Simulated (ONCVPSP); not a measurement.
**Before and after: ONCV potential for californium**

ONCVPSP 4.0.1 input, shortened (lines: element, Z, core and valence counts, functional; n l f; lmax; l rc ep ncon nbas qcut; lloc lpopt rc5 dvloc0; l nproj debl; icmod fcfact rcfact), revPBE, scalar-relativistic:

```
  Cf 98.00   12    6  -102130      upf
    1    0    2.00
    2    0    2.00
    2    1    6.00
    3    0    2.00
    3    1    6.00
    3    2   10.00
    4    0    2.00
    4    1    6.00
    4    2   10.00
    4    3   14.00
    5    0    2.00
    5    1    6.00
    5    2   10.00
    5    3   10.00
    6    0    2.00
    6    1    6.00
    6    2    1.00
    7    0    1.00
    3
    0    1.95    0.00    4    7    4.90
    1    2.05    0.00    3    8    5.20
    2    1.40    0.00    4    9   12.40
    3    1.00    0.00    4    7   12.20
    4    5    0.75    0.00
    0    2    0.60
    1    2    0.30
    2    2    3.10
    3    1    0.80
    3    4.50    1.65
```

In the p channel the program set the typed energies aside and used -0.884, 0.250 Ha.

All-electron outer shells of the reference configuration (revPBE, scalar-relativistic, ld1.x):

```json
{"shell": "5p", "level (eV)": "-262.11", "outermost node (bohr)": "0.37", "outermost maximum (bohr)": "0.63"}
{"shell": "5d", "level (eV)": "-126.35", "outermost node (bohr)": "0.39", "outermost maximum (bohr)": "0.71"}
{"shell": "6s", "level (eV)": "-56.15", "outermost node (bohr)": "0.69", "outermost maximum (bohr)": "1.18"}
{"shell": "6p", "level (eV)": "-24.04", "outermost node (bohr)": "0.79", "outermost maximum (bohr)": "1.44"}
{"shell": "7s", "level (eV)": "-3.96", "outermost node (bohr)": "1.56", "outermost maximum (bohr)": "3.29"}
{"shell": "5f", "level (eV)": "-3.96", "outermost node (bohr)": "0.38", "outermost maximum (bohr)": "0.87"}
{"shell": "6d", "level (eV)": "-0.78", "outermost node (bohr)": "0.95", "outermost maximum (bohr)": "2.44"}
```

Change: s: rc 2.34.

Cutoffs: the cutoffs (Ha) at which the residual kinetic energy of the hardest occupied pseudo-wave falls to 1 and 0.1 mHa per electron; they do not see the model core or the augmentation charge, which bear on the density cutoff. Errors are all-electron minus pseudo energies relative to the spin-unpolarised reference configuration.

Q: What does the change do?

A: The potential gets neither clearly harder nor softer (80 Ha and 186 Ha → 80 Ha and 186 Ha); both files keep a bound ghost (p, s); the lowest positive-energy flag moves from s at 31.3 eV to s at 4.1 eV; of the 3 tests that both files solve, the error grows in 0 and shrinks in 1 by more than 15 % and 0.3 meV (median size 3.3 → 2.9 meV).

| quantity | base | changed |
| --- | --- | --- |
| cutoff, loose | 80 Ha | 80 Ha |
| cutoff, tight | 186 Ha | 186 Ha |
| loose cutoff by channel | s 12 Ha, p 9.1 Ha, d 54 Ha, f 80 Ha | s 8.2 Ha, p 9.1 Ha, d 54 Ha, f 80 Ha |
| bound ghosts | s, p | s, p |
| GHOST(+) flags under 300 eV | s at 31.3 eV | s at 4.1 eV |
| tests with a reliable result | 3 of 4 | 3 of 4 |
| error for 5d10 5f10 6s2 6p6 6d0 7s2, meV [ΔE -3.19 eV] | +3.3 | +2.9 |
| error for 5d10 5f10 6s2 6p6 6d0 7s1, meV [ΔE 3.30 eV] | -0.9 | -0.8 |
| error for 5d10 5f11 6s2 6p6 6d0 7s0, meV [ΔE 3.59 eV] | -24 | -20 |
| p: phases at 2.09 bohr within 0.05 rad from the reference energy up to (Ha; the scan ends near 5) | 2.2 | 2.2 |
| d: phases at 1.42 bohr within 0.05 rad from the reference energy up to (Ha; the scan ends near 5) | to the end of the scan | to the end of the scan |
| f: phases at 1.02 bohr within 0.05 rad from the reference energy up to (Ha; the scan ends near 5) | to the end of the scan | to the end of the scan |
| rms error of d²Exc/dni dnj with the model core, mHa | 1.32 | 1.74 |

 A true bound ghost makes a file unfit for plane-wave use even where its test errors are small: the radial tests pick states by their node count and pass the ghost by.

Of two timed runs behind this, the shorter needed 4.9 s of wall time and the longer 5.4 s, on one thread (processor not recorded).
